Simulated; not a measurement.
C3H11Si3, charge +1, singlet, at a GFN2-xTB geometry (a state made from the parent by changing its charge); WB97X/STO-3G run with an electronic-structure code.

Input for the program:
Input:
```yaml
crystal:
  periodic: [false, false, false]
  atoms:
    - {symbol: C, position_ang: [1.62216522, -0.45922490, -0.84338670]}
    - {symbol: Si, position_ang: [0.38337537, -1.73916323, -0.31350314]}
    - {symbol: C, position_ang: [-1.39476091, -1.20510418, -0.39493616]}
    - {symbol: Si, position_ang: [-1.70957620, 0.42269355, 0.65805185]}
    - {symbol: C, position_ang: [-0.40501302, 1.68179612, 0.07252196]}
    - {symbol: Si, position_ang: [1.43455159, 1.20002109, 0.19069345]}
    - {symbol: H, position_ang: [1.48411146, -0.19569501, -1.89219992]}
    - {symbol: H, position_ang: [2.65054294, -0.80756342, -0.74599574]}
    - {symbol: H, position_ang: [0.78599762, -2.98280475, 0.32664587]}
    - {symbol: H, position_ang: [-1.68606132, -0.97946169, -1.42097005]}
    - {symbol: H, position_ang: [-2.07939048, -1.97695212, -0.04291549]}
    - {symbol: H, position_ang: [-1.48520936, 0.03871938, 2.05370406]}
    - {symbol: H, position_ang: [-3.08123531, 0.84201252, 0.38307377]}
    - {symbol: H, position_ang: [-0.62797222, 1.96414769, -0.95780627]}
    - {symbol: H, position_ang: [-0.54359001, 2.59192526, 0.65401293]}
    - {symbol: H, position_ang: [1.80297095, 0.85166124, 1.56493299]}
    - {symbol: H, position_ang: [2.32857740, 2.17948881, -0.42106704]}
basis:
  gaussian:
    orbitals: STO-3G
hamiltonian:
  xc: {name: wB97X}
total_charge: 1
accuracy: high
```

Predict the main parts of the log of this run.


```
Functional definition: wB97X
1231 factors; integrals over basis functions are off by at most 2.5e-9 eV
376 factors; integrals over basis functions are off by at most 1.1e-9 eV
mean field evaluation 1: about -26604.6370 eV, gradient 2.4e1 eV
mean field evaluation 2: about -26606.2977 eV, gradient 1.3e1 eV
mean field evaluation 4: about -26606.7860 eV, gradient 3.4e-1 eV
mean field evaluation 8: about -26606.6313 eV, gradient 3.1e-2 eV
mean field evaluation 16: about -26606.6313 eV, gradient 2.4e-6 eV
mean field -26606.63125419 eV, -977.7756639692 hartree, gradient 6.9e-8 eV, S^2 0.000000; 0 other end points of the search recorded, 0 dependent functions left out
reference -26606.63125135 eV, -977.7756638648 hartree; 35, 35 occupied and 18, 18 virtual orbitals, 1231 factors
Total energy: -26606.63125135 eV, -977.7756638648 hartree
```
